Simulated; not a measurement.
Neutral meitnerium, configuration [Rn] 5f14 6d7 7s2 (a chosen configuration; the ground configuration is not known). All-electron calculation, scalar-relativistic Kohn-Sham, r2SCAN, spin-polarised, spherical densities, finite nucleus; open shells are filled with parallel spins first (spin-orbit coupling, left out, can overturn this in heavy ions); meta-GGA in the generalised Kohn-Sham scheme; Fermi nuclear charge, rms radius 6.02 fm (estimated from 0.836 A^(1/3) + 0.57 fm). Program: a radial shooting solver on a logarithmic mesh with Libxc functionals.

X-ray form factor f0, the Fourier transform of the density (f0(0) = 109):

sin(theta)/lambda (1/angstrom)  f0 (electrons)
0.05                                   107.554
0.1                                    103.760
0.15                                    98.743
0.2                                     93.415
0.25                                    88.233
0.3                                     83.349
0.4                                     74.545
0.5                                     66.971
0.6                                     60.526
0.8                                     50.440
1                                       43.132
1.25                                    36.527
1.5                                     31.530
2                                       23.705

Time and hardware: the calculation behind this took 0.34 s of wall time on one thread (processor not recorded).
